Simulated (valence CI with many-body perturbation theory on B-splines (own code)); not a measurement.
Values are calculated unless marked as measured or tabulated.
## A CI+MBPT run for Ds LXXXVIII

Level of theory: configuration interaction combined with many-body perturbation theory (CI+MBPT): five valence electrons over a frozen Dirac-Fock core [Ar], a basis of 5 s, 5 p, 3 d, 3 f functions for each j, with the one-electron correlation potential Σ1 (screened to all orders), the two-electron term Σ2, the three-electron term Σ3, Breit, model QED; selected single and double excitations, second order for the rest, scaled by the run's own slope (own B-spline code, finite nucleus).

Command, and the settings that its task file holds:

```sh
python run_cv.py task.json out
```

```
atom Ds  Z=110  mass_number=282  rms_radius_fm=6.0522
core [Ar]
valence 3d5
avg = 1
basis = S
breit = 1
cap = 10000
capref = 1200
cscale = 1
de = 0.0
dress = 0
eps = 2e-08
extrap = 1
h = 0.27
hh = 1
l2 = 3
lcore = 6
maxit = 60
n2 = 5
natural = 0
nlev = 21
nno = [2, 2, 1, 1, 0]
nroot = 26
nsp = [3, 3, 2, 2, 0]
pt2 = 1
qed = 1
rpa = 1
s1 = 1
s2 = 1
s3 = 1
screen = 1
tol = 2e-05
whole = 1
```

It took 19 s on 1 thread of AMD EPYC 7R43 64-Core Processor (Zen 3), with other jobs on the host.

Log. The first blocks belong to the next ion, which gives the ionisation energy. Fields: 2J, parity (1 odd), roots, reference size, generating configurations, candidates as configurations/state functions, variational space P, stored matrix elements, Davidson steps; e2 is the range of second-order energies in hartree. The first line gives the box (bohr), its intervals, the orbitals and the steps of their self-consistent field. Window is the range of levels sought, series limit the energy at which the first omitted orbital would enter, core excitation an estimate of the first excitation out of the core, left out the lowest levels not solved, and shifts from estimates the range by which levels moved from their first estimate, all in cm⁻¹.

```
rmax 1.3 intervals 53 orbitals 27 references ['3d5', '3d4 4s', '3d4 4p'] scf 3 t 1.0
2J=0 par=0 roots 2 ref 17 generators 2 cand 533/900 P 390/655 nnz 0 it 0
2J=0 par=0 roots 2 ref 17 generators 4 cand 156/262 P 471/805 nnz 0 it 0
   second order: generators 4 cand 75/112 e2 -0.00000 -0.00000
reference levels 556, estimated 10, window 3484962 1/cm; series limit 66660490, core excitation 4356203
2J=5 par=0 roots 3 ref 81 generators 3 cand 498/5365 P 353/3564 nnz 3.3e+06 it 4
2J=5 par=0 roots 3 ref 81 generators 4 cand 404/4355 P 503/5733 nnz 8.3e+06 it 4
   second order: generators 5 cand 616/10016 e2 -0.00001 -0.00000
2J=11 par=0 roots 1 ref 35 generators 1 cand 247/2358 P 286/2374 nnz 0 it 3
2J=11 par=0 roots 1 ref 35 generators 2 cand 339/2502 P 366/3294 nnz 3.2e+06 it 4
   second order: generators 3 cand 259/1582 e2 -0.00001 -0.00001
2J=7 par=0 roots 2 ref 72 generators 2 cand 499/5327 P 309/3452 nnz 3.2e+06 it 3
2J=7 par=0 roots 2 ref 72 generators 3 cand 414/4370 P 446/5322 nnz 7.7e+06 it 5
   second order: generators 3 cand 277/2500 e2 -0.00001 -0.00001
2J=3 par=0 roots 1 ref 67 generators 1 cand 325/3245 P 345/3109 nnz 2.5e+06 it 3
2J=3 par=0 roots 1 ref 67 generators 3 cand 420/3393 P 467/4422 nnz 5e+06 it 4
   second order: generators 3 cand 298/2080 e2 -0.00001 -0.00001
2J=9 par=0 roots 1 ref 56 generators 2 cand 509/4693 P 250/2728 nnz 2.1e+06 it 3
2J=9 par=0 roots 1 ref 56 generators 2 cand 441/3918 P 371/4285 nnz 5.2e+06 it 4
   second order: generators 3 cand 320/2361 e2 -0.00001 -0.00001
left out: unestimated 7163702, estimated 3909740, shifts from estimates 0 to 97
operators 1.3
```

The Davidson iterations converged. The settings are bad on purpose, so the numbers may not be properties of the ion.

The last digits are not significant, and no measured levels were compared; by estimate large intervals hold to a few tenths of a per cent, small ones and those within an open d or f shell to about a per cent. The list stops below the first excitations out of the core. Only levels of the ground parity were solved; by the run's estimate the other parity begins above the list, which can be wrong where configurations are misplaced.

```yaml
Valence_energy: -2507.279 hartree
Ionisation_energy: "12806 eV (NIST: 12810 ± 250 eV (theoretical))"
Reference_configurations_for_the_orbitals: 3d5, 3d4 4s, 3d4 4p
Radial_orbitals: 27
Box_radius: 1.302 bohr
Largest_variational_space: 5733
Lowest_levels: (3d3/2^4 3d5/2) J=5/2 0.0000 eV
```

Levels are named by their leading jj configuration (3d3/2^4 stands for four electrons in 3d with j = 3/2), which in mixed levels can hold well under half, so a name can repeat and another be missing.
